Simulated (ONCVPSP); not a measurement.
Co (Z = 27): ONCV pseudisation with PBE, scalar-relativistic reference atom.

ONCVPSP 4.0.1 input, shortened (lines: element, Z, core and valence counts, functional; n l f; lmax; l rc ep ncon nbas qcut; lloc lpopt rc5 dvloc0; l nproj debl; icmod fcfact rcfact), PBE, scalar-relativistic:

```
  Co 27.00    5    2        4      upf
    1    0    2.00
    2    0    2.00
    2    1    6.00
    3    0    2.00
    3    1    6.00
    3    2    7.00
    4    0    2.00
    2
    0    1.95    0.00    5    9    4.10
    1    2.00    0.15    3    6    4.90
    2    1.20    0.00    5    9   10.50
    4    1    0.75    0.00
    0    2    1.00
    1    2    1.10
    2    2    2.10
    0    0.00    0.00
```

All-electron outer shells of the reference configuration (PBE, scalar-relativistic, ld1.x):

```tsv
shell	level (eV)	outermost node (bohr)	outermost maximum (bohr)
3p	-65.64	0.28	0.68
3d	-8.20	–	0.66
4s	-5.47	0.96	2.32
```

Question: Does the generator finish with these settings?

Answer: Yes, a potential is produced and its reference levels are reproduced.

Question: Estimate the cutoffs (Ha) at which the residual kinetic energy of the hardest occupied pseudo-wave falls to 1 and 0.1 mHa per electron.

Answer: 90 Ha and 196 Ha.

Question: Does the potential have ghost states?

Answer: Ghosts flagged at negative energy: s at -81.0 eV; GHOST(+) flagged for p at 24.3 eV, s at 355.9 eV. A true bound ghost makes a file unfit for plane-wave use.

Question: Which valence shell sets the plane-wave cutoff?

Answer: 3d: 90 Ha for 1 mHa per electron, against 5 Ha for 4s.

Its largest configuration-test error is -181 meV (3d6 4s2 4p1). 1 of 4 tests not solved or not reliable.

Time and hardware: the ONCVPSP run behind this took 3.3 s of wall time on one thread (processor not recorded).
